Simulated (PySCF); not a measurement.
## Where the electron goes

Species: Ni(CS)(CO)3, C4NiO3S (singlet state).
Geometry (PBE0-D3(BJ)/def2-SVP, Å), atoms numbered from 1 in this order:
```
atom  x, y, z in Å
Ni1    0.001   -0.010   -0.027
C2    -0.023    0.005    1.759
S3    -0.027    0.015    3.301
C4     1.719   -0.024   -0.615
O5     2.805   -0.028   -0.955
C6    -0.814    1.472   -0.691
O7    -1.318    2.411   -1.087
C8    -0.842   -1.487   -0.666
O9    -1.367   -2.423   -1.045
```

Theory: TDDFT wB97X-D/def2-SVPD, vertical, gas phase, core orbitals frozen in the response in PySCF 2.14.0, density-fitted response routines.

Kohn–Sham orbitals with the atoms that hold most of them (Löwdin shares over 4%, at most four atoms):

| orbital | ε (eV) | atoms |
| --- | --- | --- |
| HOMO-3 | -10.84 | Ni1 73%, S3 11% |
| HOMO-2 | -9.33 | Ni1 58%, S3 12%, C2 8%, C8 6% |
| HOMO-1 | -9.32 | Ni1 58%, S3 11%, C2 8%, C4 6% |
| HOMO | -9.28 | Ni1 56%, C2 11%, C4 6%, S3 6% |
| LUMO | -0.47 | C2 46%, S3 38%, Ni1 12% |
| LUMO+1 | -0.47 | C2 46%, S3 38%, Ni1 12% |
| LUMO+2 | 0.87 | Ni1 20%, C6 15%, C4 14%, O7 11% |

Within 0.005 eV of a neighbour in this list lie LUMO/LUMO+1 (point group found: C3v); within a degenerate set the shares of single atoms can hang on how the components are chosen.

Q: The HOMO–LUMO gap is 8.81 eV. Where does the response calculation put the lowest singlet, and from which orbitals?

A: S1 is at 3.49 eV (f = 0.0000), 5.33 eV below the gap, made of HOMO-2→LUMO/LUMO+1 (≥44%), HOMO-1→LUMO/LUMO+1 (≥39%), HOMO→LUMO/LUMO+1 (≥9%). Its leading pair isn't HOMO and LUMO; the energies of that pair differ by 8.86 eV. Without the coupling terms of the response equations the lowest excitation would equal the gap.

For S1 the Löwdin share of nickel is 58% in HOMO-2 and 12% in LUMO.

Next come S2 at 3.76 eV (f 0.0039), HOMO→LUMO/LUMO+1 (≥52%), HOMO-2→LUMO/LUMO+1 (≥29%), HOMO-1→LUMO/LUMO+1 (≥9%); S3 at 3.76 eV (f 0.0000), HOMO→LUMO/LUMO+1 (≥57%), HOMO-2→LUMO/LUMO+1 (≥28%); S4 at 3.78 eV (f 0.0045), HOMO-1→LUMO/LUMO+1 (≥45%), HOMO→LUMO/LUMO+1 (≥29%), HOMO-2→LUMO/LUMO+1 (≥15%); S5 at 3.79 eV (f 0.0006), HOMO-1→LUMO/LUMO+1 (≥40%), HOMO→LUMO/LUMO+1 (≥37%), HOMO-2→LUMO/LUMO+1 (≥11%).

Orbitals of the list HOMO-3 to LUMO+2 that lie within 0.01 eV of each other are written together with a slash and their weights summed (≥ marks a lower bound); for degenerate orbitals outside that list single weights are arbitrary.

Time and hardware: the TDDFT wB97X-D/def2-SVPD run behind this (9 atoms in its input) took 77 s on one thread of Arm Neoverse V1, with a peak memory of 0.99 GiB. The host was shared, so the time is rough.
